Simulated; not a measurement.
An input meant for Ag(CO)(SMe) (C₂H₃AgOS) (charge 0, singlet; with a point charge).

```yaml
crystal:
  periodic: [false, false, false]
  atoms:
    - {symbol: Ag, position_ang: [0.376677, -0.173150, 0.911491]}
    - {symbol: C, position_ang: [0.277323, -1.006205, 1.754267]}
    - {symbol: O, position_ang: [0.152288, -1.476137, 2.291564]}
    - {symbol: S, position_ang: [0.676418, 0.802147, -0.353029]}
    - {symbol: C, position_ang: [-0.215352, 0.429200, -1.179551]}
    - {symbol: H, position_ang: [-0.952379, 0.538546, -0.889369]}
    - {symbol: H, position_ang: [-0.175744, -0.230449, -1.414738]}
    - {symbol: H, position_ang: [-0.162209, 0.954755, -1.538519]}
basis:
  gaussian: {orbitals: def2-mTZVP, point_charges: [{charge: -1.00, position_ang: [4.166, 0.565, -0.517]}]}
hamiltonian: {xc: {name: rPW86-PBE}}
accuracy: high
scf: {omitted_lower_state_checks: [starts]}
output: {forces: true}
```

```sh
$ dft run in.yaml --threads 4 --pin off --events-out ev --progress --plain --max-ram 3916MiB
```

Shortened log:

```
Functional definition: rPW86-PBE
2425 factors; integrals over basis functions are off by at most 1.0e-8 eV
mean field evaluation 1: about -18897.1048 eV, gradient 1.5e2 eV
mean field evaluation 2: about -18822.6021 eV, gradient 2.3e2 eV
mean field evaluation 4: about -18931.0056 eV, gradient 4.5e1 eV
mean field evaluation 8: about -18936.0660 eV, gradient 3.2e-1 eV
mean field evaluation 16: about -18936.0628 eV, gradient 2.6e-4 eV
mean field -18936.06281425 eV, -695.8874730991 hartree, gradient 5.1e-8 eV, S^2 0.000000; 0 other end points of the search recorded, 0 dependent functions left out
reference -18936.06282726 eV, -695.8874735774 hartree; 29, 29 occupied and 97, 97 virtual orbitals, 2425 factors
Total energy: -18936.06282726 eV, -695.8874735774 hartree
Atom 0 at     0.376677    -0.173150     0.911491 Å, force     2.557411    46.100277   -36.395718 eV/Å
Atom 1 at     0.277323    -1.006205     1.754267 Å, force    30.540669    84.482407  -105.966293 eV/Å
Atom 2 at     0.152288    -1.476137     2.291564 Å, force   -41.177115  -161.829207   184.464167 eV/Å
Atom 3 at     0.676418     0.802147    -0.353029 Å, force    45.517189    44.124135    -5.053973 eV/Å
Atom 4 at    -0.215352     0.429200    -1.179551 Å, force   -20.532456   -25.261139    15.023566 eV/Å
Atom 5 at    -0.952379     0.538546    -0.889369 Å, force   -22.540175     2.177388     7.400217 eV/Å
Atom 6 at    -0.175744    -0.230449    -1.414738 Å, force     2.331748   -41.380100   -17.309708 eV/Å
Atom 7 at    -0.162209     0.954755    -1.538519 Å, force     3.210496    51.705534   -42.227782 eV/Å
Dipole moment:     0.006965    -0.436734    -0.058853 e Å
Checks for a lower state left out: starts
```

In this input the geometry is squeezed to about two thirds of its size. The calculation finished and met its thresholds. The result belongs to that input, not to the species as meant.

In the def2 sets Ag takes a core potential; there is no spin–orbit coupling.

Cost: the calculation behind this (8 atoms in its input) took 12 s of wall time on 4 threads of Arm Neoverse V2. The host was shared, and the program was a development build.
